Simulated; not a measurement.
Basis-set extrapolation for `B/C=C(/B)CF` (PBE0-D4/def2-TZVP geometry, frozen core). Multiplicity 1, RHF reference.

```
                      def2-TZVPP   def2-QZVPP
                 HF  -266.531403  -266.543262
    MP2 correlation    -0.937883    -1.005442
CCSD(T) correlation    -1.026944      not run
```

Energies in hartree. Use E(X) = E(∞) + A·exp(−7.88·√X) for Hartree–Fock and E(X) = E(∞) + B·X^(−2.97) for correlation, with X = 3 and 4, and add CCSD(T) minus MP2 of the smaller set to the MP2 limit.

Q: What is the CCSD(T) energy at the basis-set limit?

A: HF limit: -266.543262 + (-0.011859) × 0.13774 = -266.54490. MP2 limit: -1.005442 + (-0.067559) × 0.74074 = -1.05549. Higher-order term: -1.026944 − (-0.937883) = -0.08906. Total: -267.68945 hartree, 3.57 eV below CCSD(T)/def2-TZVPP.

Wall times of runs on this molecule (13 atoms): PBE0-D4/def2-TZVPP single point, 3.7 s; CCSD(T)/def2-TZVPP single point, 5.2 min. They ran on 4 threads of Arm Neoverse V1. The hosts were shared, so the times are rough. The program was a development build.
